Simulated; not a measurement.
Co(NO)(CO)3 (CoC₃NO₄), 9 atoms. Hardware: 4 threads of Intel Xeon 6975P-C on a shared host.

The 6-31G sets use Cartesian d functions. Correlated methods freeze 13 core orbitals; core or outer-core shells of Co are correlated, in sets that lack core-valence functions.

Question: How many basis functions does each of these runs have, and roughly what does it cost? r2SCAN-D4/def2-SVP, charge 0 triplet, relaxation, 14 steps; PBE with 40 % exact exchange/def2-SVP, charge 0 singlet, energy, from earlier orbitals; MP2/def2-TZVP, charge 0 singlet, energy, from earlier orbitals; HF/def2-TZVP, charge 0 singlet, energy, from earlier orbitals; PBE0-D4/def2-SVP, charge 0 singlet, energy, from earlier orbitals; PBE0-D4/def2-TZVP, charge 0 singlet, energy, from earlier orbitals; PBE-D4/def2-TZVPD, charge -1 doublet at the geometry of the charge 0 singlet, energy, from earlier orbitals; HF/6-31G, charge 0 triplet, energy, from earlier orbitals; r2SCAN-D4/def2-SVP, charge 0 singlet, relaxation, 6 steps; r2SCAN-D4/def2-TZVP, charge 1 doublet at the geometry of the charge 0 singlet, energy, from earlier orbitals; PBE0-D4/def2-TZVP, charge 1 doublet, energy, from earlier orbitals; PBE with 10 % exact exchange/def2-SVP, charge 0 triplet, energy, from earlier orbitals.

Answer: Other jobs shared the machine, so times can vary by a factor of up to 3. A dash marks memory too small to be measured apart from the calling script's.

```tsv
run	functions	fitting or Cholesky vectors	wall time	peak host memory (GiB)
PBE0-D4/def2-SVP, charge 0 singlet, energy, from earlier orbitals	143	1424	1.4 s	–
PBE with 40 % exact exchange/def2-SVP, charge 0 singlet, energy, from earlier orbitals	143	1424	1.7 s	–
HF/6-31G, charge 0 triplet, energy, from earlier orbitals	101	1095	2.2 s	–
PBE with 10 % exact exchange/def2-SVP, charge 0 triplet, energy, from earlier orbitals	143	1424	2.8 s	–
PBE0-D4/def2-TZVP, charge 0 singlet, energy, from earlier orbitals	293	1834	3.8 s	1.1
r2SCAN-D4/def2-SVP, charge 0 singlet, relaxation, 6 steps	143	1604	7.5 s	–
HF/def2-TZVP, charge 0 singlet, energy, from earlier orbitals	293	2254	15 s	1.6
PBE0-D4/def2-TZVP, charge 1 doublet, energy, from earlier orbitals	293	1834	16 s	1.4
r2SCAN-D4/def2-SVP, charge 0 triplet, relaxation, 14 steps	143	1604	33 s	–
MP2/def2-TZVP, charge 0 singlet, energy, from earlier orbitals	293	2059	34 s	1.6
PBE-D4/def2-TZVPD, charge -1 doublet at the geometry of the charge 0 singlet, energy, from earlier orbitals	356	1900	76 s	1.7
r2SCAN-D4/def2-TZVP, charge 1 doublet at the geometry of the charge 0 singlet, energy, from earlier orbitals	293	1753	85 s	1.2
```
